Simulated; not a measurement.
All-electron atom: Bk- in [Rn] 5f10 7s2. All-electron calculation, scalar-relativistic Kohn-Sham, LDA (Slater exchange, VWN5 correlation), spin-unpolarised, spherical densities, point nucleus; hard spherical wall at 2.5 bohr. Program: a radial shooting solver on a logarithmic mesh with Libxc functionals.

Normalised radial functions P(r) = r R(r), r in bohr:

| r | 6p | 7s |
|---|---|---|
| 0.0006812 | 0.0016 | 0.0676 |
| 0.0007742 | 0.0020 | 0.0732 |
| 0.000887 | 0.0025 | 0.0794 |
| 0.001016 | 0.0031 | 0.0859 |
| 0.001164 | 0.0038 | 0.0928 |
| 0.001334 | 0.0047 | 0.0999 |
| 0.001528 | 0.0058 | 0.1072 |
| 0.001737 | 0.0071 | 0.1141 |
| 0.00199 | 0.0088 | 0.1214 |
| 0.00228 | 0.0109 | 0.1284 |
| 0.002612 | 0.0134 | 0.1350 |
| 0.002992 | 0.0165 | 0.1407 |
| 0.003428 | 0.0203 | 0.1454 |
| 0.003896 | 0.0246 | 0.1483 |
| 0.004464 | 0.0301 | 0.1495 |
| 0.005114 | 0.0368 | 0.1480 |
| 0.005859 | 0.0447 | 0.1434 |
| 0.006713 | 0.0540 | 0.1348 |
| 0.007691 | 0.0649 | 0.1216 |
| 0.008741 | 0.0766 | 0.1045 |
| 0.01001 | 0.0908 | 0.0809 |
| 0.01147 | 0.1064 | 0.0513 |
| 0.01315 | 0.1233 | 0.0161 |
| 0.01506 | 0.1407 | -0.0242 |
| 0.01712 | 0.1569 | -0.0654 |
| 0.01961 | 0.1724 | -0.1104 |
| 0.02247 | 0.1845 | -0.1533 |
| 0.02574 | 0.1908 | -0.1897 |
| 0.02949 | 0.1886 | -0.2140 |
| 0.03379 | 0.1750 | -0.2206 |
| 0.0384 | 0.1495 | -0.2058 |
| 0.04399 | 0.1070 | -0.1641 |
| 0.0504 | 0.0488 | -0.0949 |
| 0.05775 | -0.0225 | -0.0025 |
| 0.06616 | -0.1009 | 0.1030 |
| 0.0758 | -0.1762 | 0.2048 |
| 0.08615 | -0.2320 | 0.2778 |
| 0.0987 | -0.2610 | 0.3092 |
| 0.1131 | -0.2453 | 0.2752 |
| 0.1295 | -0.1774 | 0.1694 |
| 0.1484 | -0.0608 | 0.0047 |
| 0.1687 | 0.0776 | -0.1736 |
| 0.1933 | 0.2250 | -0.3384 |
| 0.2214 | 0.3334 | -0.4222 |
| 0.2537 | 0.3641 | -0.3820 |
| 0.2906 | 0.2940 | -0.2086 |
| 0.333 | 0.1265 | 0.0613 |
| 0.3784 | -0.0892 | 0.3328 |
| 0.4336 | -0.3227 | 0.5441 |
| 0.4967 | -0.4916 | 0.5886 |
| 0.5691 | -0.5368 | 0.4244 |
| 0.652 | -0.4307 | 0.0811 |
| 0.747 | -0.1880 | -0.3419 |
| 0.849 | 0.1199 | -0.6872 |
| 0.9727 | 0.4651 | -0.8677 |
| 1.114 | 0.7626 | -0.7687 |
| 1.277 | 0.9622 | -0.3810 |
| 1.463 | 1.0358 | 0.2034 |
| 1.676 | 0.9726 | 0.7849 |
| 1.905 | 0.7849 | 1.0716 |
| 2.182 | 0.4512 | 0.8317 |
| 2.5 | 0.0000 | 0.0000 |

6p: eigenvalue 28.724 eV, 4 radial nodes at r = 0.0554, 0.157, 0.360, 0.809 bohr, <r> = 1.46 bohr, 90 % of the charge inside 1.96 bohr. 7s: eigenvalue 105.08 eV, 6 radial nodes at r = 0.0139, 0.0579, 0.149, 0.324, 0.670, 1.40 bohr, <r> = 1.56 bohr, 90 % of the charge inside 2.16 bohr.

The calculation behind this took 0.22 s of wall time on one thread (processor not recorded).
